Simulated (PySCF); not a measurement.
C7H12Si.
Structure used (GFN2-xTB), in Å, numbered top down from 1:
```xyz
20
C7H12Si angstrom
Si     2.823    0.306    0.532
C      1.669   -1.066   -0.120
C      0.252   -0.597   -0.162
C     -0.365   -0.219   -1.284
C     -1.798    0.229   -1.279
C     -2.153    0.928    0.032
C     -1.604    0.170    1.205
C     -0.473   -0.521    1.101
H      2.410    0.703    1.879
H      4.192   -0.214    0.573
H      2.747    1.459   -0.367
H      1.746   -1.943    0.525
H      1.989   -1.368   -1.119
H      0.130   -0.287   -2.243
H     -1.989    0.897   -2.122
H     -2.440   -0.652   -1.411
H     -1.721    1.937    0.045
H     -3.236    1.037    0.119
H     -2.132    0.252    2.144
H     -0.052   -1.040    1.950
```

Definitions: NICS(0) = −σiso at the ring centroid; NICS(1) = −σiso and NICS(1)zz = −σzz at ±1 Å along the ring normal z. Level: GIAO PBE0/pcSseg-1 (PySCF, non-relativistic, gas phase) on the GFN2-xTB geometry, one conformer.

Ring bond lengths (Å), with Mayer bond orders in brackets: C3–C4 1.335 (1.80), C4–C5 1.502 (1.06), C5–C6 1.528 (1.05), C6–C7 1.500 (1.04), C7–C8 1.330 (1.86), C8–C3 1.458 (1.06).

**Question.** What do the NICS probes read (ppm)?

**Answer.** 
```csv
ring,type,NICS(0),"NICS(1), two faces","NICS(1)zz, two faces",rms pucker (Å),"centre to ring atoms, mean (Å)"
C3–C4–C5–C6–C7–C8,"6-membered carbocycle; formal bonds 2 double, 4 single",1.6,-1.4 / -1.4,2.6 / 3.3,0.16,1.42
```

**Question.** What can be read from them?

**Answer.** 
- C3–C4–C5–C6–C7–C8: mean NICS(1)zz 3.0 ppm, near zero. C5, C6 have four or more neighbours, so the value isn't read as a sign of a π ring current.

**Question.** Give the inner angles of the rings and the Hirshfeld charges of the ring atoms.

**Answer.** 
- C3–C4–C5–C6–C7–C8: C3 118.9° (-0.006 e), C4 121.5° (-0.055 e), C5 111.2° (-0.069 e), C6 110.8° (-0.068 e), C7 120.8° (-0.038 e), C8 121.2° (-0.060 e); sum 704.4° against 720° for a flat convex ring.

**Question.** How shielded are the nuclei of the rings and their hydrogens (means over atoms taken as equivalent)?

**Answer.** 
```tsv
atoms	environment	σ isotropic (ppm)	principal values of the symmetric part, first atom (ppm)
C3	fully substituted alkene carbon	45.7	-71.4, 44.8, 163.8
C4	alkene CH carbon	61.5	-31.6, 70.0, 146.0
C5	allylic carbon	160.9	149.0, 162.2, 171.4
C6	allylic carbon	160.5	148.6, 162.9, 170.1
C7	alkene CH carbon	51.6	-53.3, 50.0, 158.2
C8	alkene CH carbon	52.1	-62.4, 67.3, 151.3
H14	vinylic hydrogen	26.02	23.5, 25.3, 29.2
H15 (×2)	methylene hydrogen	29.50	25.4, 28.1, 35.4
H17 (×2)	methylene hydrogen	29.52	25.6, 27.4, 35.3
H19	vinylic hydrogen	25.57	23.5, 25.7, 27.5
H20	vinylic hydrogen	25.65	23.3, 24.7, 28.9
```

The PBE0/pcSseg-1 NMR shielding run behind this (20 atoms in its input) took 31 s (wall time) on one thread (processor not recorded).
